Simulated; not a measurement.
Program: an electronic-structure code. Geometries: PBE0-D4/def2-TZVP. ΔE: electronic, gas phase. CCSD(T)/CBS adds triple-zeta CCSD(T) − MP2 to the extrapolated MP2 energy (def2 sets, frozen cores). This one scheme is used for every species. DFT in def2-TZVPP. B3LYP here is the variant with VWN-RPA as its local correlation; programs differ in this. For Se outer-core shells are correlated without core-valence functions, which leaves a few kJ/mol of doubt a bond. Scalar relativity is left out up to krypton. One conformer a species, not always the lowest.

`CB(F)[SiH3]` + H₂Se → `FB([SiH3])[SeH]` + CH₄  (ligand exchange at a B–C bond)

| level | ΔE (eV) |
| --- | --- |
| PBE0 | -0.74 |
| B3LYP | -0.72 |
| HF/def2-TZVPP | -0.64 |
| CCSD/CBS(def2) | -0.74 |

Q: What does CCSD(T)/CBS give? (An estimate is asked.)

A: The calculation gave: -0.77 eV. The listed levels differ from it by 0.03, 0.05, 0.13, 0.03 eV.

Largest T1 diagnostic among the species: 0.013.

In def2-TZVPP, CCSD(T) changes the Hartree–Fock value by −0.12 eV (the triples alone add −0.04 eV) and MP2 changes it by −0.19 eV. From PBE to PBE0 (25 % exact exchange), in def2-TZVPP and without D4, ΔE moves by +0.03 eV. The D4 term adds −0.03 eV with B3LYP and −0.02 eV with PBE0; it sums over pairs of atoms, weighted by their polarisabilities, and B3LYP, whose exchange is more repulsive, gets the larger term.

CCSD(T)/CBS has its own doubt, a few kJ/mol and more with outer-core shells, so smaller differences from it don't rank the levels.

Wall-clock times of runs on species here (3 to 10 atoms): PBE0-D4/def2-TZVPP single point (4 runs), 0.25 to 3.9 s each; CCSD(T)/def2-TZVPP single point (4 runs), 0.55 s to 2.4 min each. They ran on 2 to 4 threads of AMD EPYC 7R13 or Arm Neoverse V1 (where recorded). Some hosts were shared, so the times are rough. The program was a development build.
